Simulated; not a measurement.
The numbers below are computed, except where a source is named.
Q: Cf8+, configuration [Rn] 5f4. Code: a radial shooting solver on a logarithmic mesh with Libxc functionals. Model: non-relativistic Kohn-Sham, LB94 model potential, spin-polarised, spherical densities, point nucleus; open shells are filled with parallel spins first (spin-orbit coupling, left out, can overturn this in heavy ions); relativity is left out, which matters for an element this heavy. Some entries of the table are withheld. Estimate them.

orbital  occ.  eigenvalue (hartree)  <1/r> (bohr^-1)  r(max) (bohr)
1s down     1             -4223.859            97.48        0.01024
1s up       1             -4223.859            97.48        0.01024
2s down     1             -747.0693            23.18        0.05529
2s up       1             -747.0676            23.18        0.05529
2p down     3             -724.8450            23.25        0.04275
2p up       3             -724.8437            23.25        0.04275
3s up       1             -196.4854            9.182         0.1488
3s down     1             -196.4684            9.183         0.1488
3p up       3             -185.3780            9.157         0.1392
3p down     3             -185.3639            9.157         0.1392
3d up       5             -164.5399            9.118         0.1082
3d down     5             -164.5324            9.118         0.1082
4s up       1             -55.25425            4.203         0.3223
4s down     1             -55.24798            4.201         0.3224
4p up       3             -49.98732            4.135         0.3184
4p down     3             -49.98003            4.133         0.3184
4d up       5             -40.12047            4.000         0.3049
4d down     5             -40.10995            3.998         0.3050
4f up       7             -26.37074            3.795         0.2545
4f down     7             -26.35332            3.794         0.2546
5s up       1             -16.02751            2.015         0.6483
5s down     1             -15.99040            2.021         0.6476
5p up       3             -13.88555            1.933         0.6640
5p down     3             -13.84331            1.939         0.6632
5d up       5             -10.06785              (1)         0.7008
5d down     5             -10.01444              (2)         0.6994
6s up       1              -5.68781           0.9658          1.297
6s down     1              -5.60358           0.9591          1.300
5f up       4              -5.43304            1.412            (3)
5f down     0              -5.36054            1.420            (4)
6p up       3              -4.94616           0.8966          1.379
6p down     3              -4.87082           0.8879          1.385

A: 
(1) 5d up <1/r> (bohr^-1): 1.754
(2) 5d down <1/r> (bohr^-1): 1.762
(3) 5f up r(max) (bohr): 0.7929
(4) 5f down r(max) (bohr): 0.7892

Run time: the calculation behind this took 0.33 s of wall time on one thread (processor not recorded).
